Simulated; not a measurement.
All-electron atom: Po V in [Xe] 4f14 5d10 6s1.5 5f0.5 (fractional occupations, a model configuration). Method: Dirac Kohn-Sham, Wu-Cohen GGA, spin-unpolarised, spherical densities, point nucleus; open shells fill j = l - 1/2 first; computed with a radial shooting solver on a logarithmic mesh with Libxc functionals.

Spin-orbit splittings of the eigenvalues, e(l+1/2) - e(l-1/2), with zeta = 2 splitting/(2l+1) and mean radii in bohr:

shell  occ.  splitting (eV)  zeta (eV)  <r> j=l-1/2  <r> j=l+1/2
2p        6               ?          ?      0.05291      0.06208
3p        6           552.1      368.1       0.1587       0.1754
3d       10           116.5      46.62       0.1521       0.1571
4p        6           137.0      91.35       0.3704       0.4053
4d       10           25.56      10.22       0.4079       0.4189
4f       14           5.981      1.709       0.4260       0.4320
5p        6           27.30      18.20       0.8581       0.9447
5d       10           3.542      1.417        1.135        1.170
5f      0.5          0.1319    0.03769        2.512        2.541

Estimate the 2p splitting.

Answer. 2457 eV (zeta = 1638 eV).

Time and hardware: the calculation behind this took 0.26 s on one thread (processor not recorded).
